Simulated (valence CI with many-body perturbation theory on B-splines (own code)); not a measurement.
**Energy levels of Md LXII**

Computed by configuration interaction combined with many-body perturbation theory (CI+MBPT): four valence electrons over a frozen Dirac-Fock core [Kr], a basis of 7 s, 7 p, 8 d, 6 f, 4 g, 1 h functions for each j, with the one-electron correlation potential Σ1 (screened to all orders), the two-electron term Σ2, the three-electron term Σ3, Breit, model QED; selected single and double excitations, second order for the rest (own B-spline code, finite nucleus).

No measured spectrum was set against this ion. As an estimate, large intervals hold to a few tenths of a per cent, small ones and those within an open d or f shell to about a per cent. The list stops below the first excitations out of the core. Only levels of the ground parity were solved; by the run's estimate the other parity begins above the list, which can be wrong where configurations are misplaced.

Levels 1 to 18 of 18, with energies above the lowest level, (4d3/2^4) J=0. "Leading %" is the weight of the configuration and term that name the level; weights of strongly mixed levels are sums over their largest components and can fall short. In the jj column 3d3/2^4 stands for four electrons in 3d with j = 3/2. Lifetimes count E1, E2, E3, M1 and M2 decay at the calculated energies, and are blank where another channel may lead or the interval is too uncertain; long ones can be off by a factor of two.

```csv
No.,Configuration,Term,J,E (eV),Leading %,Lifetime,g,Leading jj
1,4d4,3P,0,0.00,62,,,4d3/2^4 (100 %)
2,4d4,5D,1,88.40,52,121 ns,1.492,4d3/2^3 4d5/2 (100 %)
3,4d4,3F,4,96.07,27,,1.048,4d3/2^3 4d5/2 (100 %)
4,4d4,5D,2,98.34,23,51.9 μs,1.167,4d3/2^3 4d5/2 (99 %)
5,4d4,3F,3,100.05,32,,1.087,4d3/2^3 4d5/2 (99 %)
6,4d4,5D,2,181.75,61,74.5 ns,1.349,4d3/2^2 4d5/2^2 (99 %)
7,4d4,5D,0,182.21,68,57.8 ns,,4d3/2^2 4d5/2^2 (99 %)
8,4d4,3H,4,184.38,41,121 ns,1.129,4d3/2^2 4d5/2^2 (100 %)
9,4d4,5D,3,185.28,47,121 ns,1.195,4d3/2^2 4d5/2^2 (99 %)
10,4d4,3H,5,187.68,65,255 ns,1.082,4d3/2^2 4d5/2^2 (100 %)
11,4d4,1I,6,189.86,57,,1.062,4d3/2^2 4d5/2^2 (100 %)
12,4d4,3D,1,190.90,47,139 ns,1.019,4d3/2^2 4d5/2^2 (99 %)
13,4d4,3F,3,192.17,45,200 ns,1.036,4d3/2^2 4d5/2^2 (99 %)
14,4d4,3G,4,193.26,50,642 ns,1.031,4d3/2^2 4d5/2^2 (100 %)
15,4d4,3F,2,194.14,35,409 ns,1.062,4d3/2^2 4d5/2^2 (99 %)
16,4d4,3F,2,201.70,55,129 ns,0.953,4d3/2^2 4d5/2^2 (99 %)
17,4d4,3F,4,204.72,64,471 ns,1.166,4d3/2^2 4d5/2^2 (99 %)
18,4d4,1D,2,212.88,54,2.71 μs,1.075,4d3/2^2 4d5/2^2 (99 %)
```

The ionisation energy to 4d3 2D_3/2 of the next ion comes out as 4111 eV (NIST: 4109 ± 12 eV (theoretical)). All 18 levels together are meant to be complete up to 213.84 eV.

The run behind this needed 79 s of wall time on one thread of Arm Neoverse N1. The host was shared with other jobs.
